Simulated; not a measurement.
The numbers below are computed, except where a source is named.
Problem. Coherent X-ray form factor from a spherical all-electron density. Code: a radial shooting solver on a logarithmic mesh with Libxc functionals. Model: non-relativistic Kohn-Sham, TPSS, spin-polarised, spherical densities, point nucleus; meta-GGA in the generalised Kohn-Sham scheme.

sin(theta)/lambda (1/angstrom),f0 (electrons)
0.05,49.922
0.1,49.691
0.15,49.309
0.2,48.781
0.25,48.115
0.3,47.320
0.4,45.385
0.5,43.075
0.6,40.499
0.8,35.000
1,29.685
1.25,24.093
1.5,19.988
2,15.257

The species is in the configuration that NIST lists as its ground one. Which atom or ion scatters so?

Solution. The polonium ion Po34+, [Kr] 4d10 4f4. Extrapolating in s^2 from the first two rows gives f0(0) = 50.0, near the electron count 50; among species with that count, the fall with angle is slower the higher Z, and the table is that of Z = 84.

Time and hardware: the run behind this took 0.13 s of wall time on one thread (processor not recorded).
